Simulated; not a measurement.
The numbers below are computed, except where a source is named.
Ts, configuration [Rn] 5f14 6d10 7s2 7p5 (a chosen configuration; the ground configuration is not known). Level of theory: scalar-relativistic Kohn-Sham, r2SCAN, spin-polarised, spherical densities, finite nucleus; open shells are filled with parallel spins first (spin-orbit coupling, left out, can overturn this in heavy ions); meta-GGA in the generalised Kohn-Sham scheme; Fermi nuclear charge, rms radius 6.13 fm (estimated from 0.836 A^(1/3) + 0.57 fm) (a radial shooting solver on a logarithmic mesh with Libxc functionals).

Local quantities along the radius. ELF = 1/(1 + alpha^2) is the electron localisation function; alpha = (tau - tau_W)/tau_unif compares the Pauli kinetic energy density with that of the uniform gas (summed over spins); s = |grad rho|/(2 (3 pi^2)^(1/3) rho^(4/3)) is the reduced gradient; -r V(r) is the screened charge that the Kohn-Sham potential of spin up presents (atomic units). tau is taken from the large components.

r (bohr)	ELF	alpha	s	-r V(r)
0.0005919	1.000	0.01079	1.196	116.5
0.0008086	1.000	0.01411	1.049	116.3
0.001114	1.000	0.01937	0.9315	116.0
0.001533	0.999	0.02803	0.8476	115.5
0.002095	0.998	0.04293	0.7962	115.0
0.002885	0.995	0.07249	0.7740	114.2
0.003973	0.982	0.1365	0.7814	113.2
0.005428	0.926	0.2836	0.8086	112.0
0.007475	0.707	0.6433	0.8156	110.3
0.01029	0.392	1.244	0.6884	108.0
0.01406	0.358	1.339	0.4185	105.3
0.01937	0.603	0.8120	0.2878	101.8
0.02646	0.758	0.5652	0.3586	97.50
0.03644	0.629	0.7675	0.4763	92.05
0.05018	0.351	1.361	0.3685	85.40
0.06855	0.543	0.9167	0.1903	78.16
0.0944	0.680	0.6858	0.3361	69.55
0.13	0.367	1.314	0.3602	59.82
0.1776	0.561	0.8849	0.1650	50.36
0.2446	0.658	0.7205	0.4056	40.52
0.3368	0.293	1.555	0.3776	31.09
0.4601	0.627	0.7713	0.2295	23.22
0.6337	0.524	0.9523	0.4455	15.87
0.8727	0.464	1.074	0.4310	10.37
1.192	0.562	0.8826	0.5168	6.537
1.642	0.459	1.085	0.6635	3.860
2.261	0.501	0.9978	0.7457	2.308
3.089	0.596	0.8238	1.024	1.435
4.254	0.441	1.126	1.902	0.8655
5.858	0.092	3.139	4.624	0.1359
8.003	0.003	17.08	14.63	0.1372

On this mesh the ELF has minima near r = 0.012, 0.050, 0.13, 0.34, 0.74, 1.9 bohr, which separate the shells, and maxima near 0.026 (0.76), 0.094 (0.68), 0.21 (0.69), 0.54 (0.63), 1.2 (0.56), 3.1 (0.60).

The calculation behind this took 0.52 s of wall time on one thread (processor not recorded).
